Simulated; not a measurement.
C$_{3}$H$_{8}$OSi (`CO/C=C/[SiH3]`). Total charge 0; spin multiplicity 1.

```xyz
13

C    -0.410    2.035    1.047
O    -1.368    1.111    0.580
C    -0.904   -0.006    0.003
C     0.367   -0.373   -0.194
Si    0.770   -1.972   -1.017
H    -0.968    2.865    1.477
H     0.228    1.584    1.814
H     0.217    2.399    0.227
H    -1.738   -0.628   -0.310
H     1.170    0.280    0.135
H     1.558   -1.768   -2.264
H    -0.501   -2.667   -1.362
H     1.577   -2.859   -0.135
```

(1) What are the harmonic wavenumbers in cm⁻¹ at PBE0-D4/def2-TZVP (finite differences of forces, unscaled)? (Best estimate.)

(2) Is this a minimum?

(3) Give the ideal-gas thermochemistry at 298.15 K and 1 bar (rigid rotor, harmonic oscillator; point group Cs, symmetry number 1).

## Answers

(1) The program gave: 123, 142, 181, 250, 287, 317, 560, 638, 658, 824, 863, 932, 934, 963, 993, 998, 1175, 1177, 1245, 1269, 1379, 1465, 1484, 1498, 1671, 2205, 2211, 2218, 3029, 3095, 3163, 3180, 3185.

(2) Yes, all 33 modes are real.

(3) Zero-point energy 265.0 kJ/mol; H(298) − E = 285.9 kJ/mol; entropy 339.1 J/(mol·K), of which translation 164.7, rotation 111.2, vibration 63.2; G(298) − E = 184.8 kJ/mol.

Wall-clock times of runs on this molecule (13 atoms): PBE0-D4/def2-TZVP relaxation, 22 s; PBE0-D4/def2-TZVP vibrational analysis, 2.7 min. They ran on 4 threads of Arm Neoverse V2. The hosts were shared with other jobs. The program was a development build.
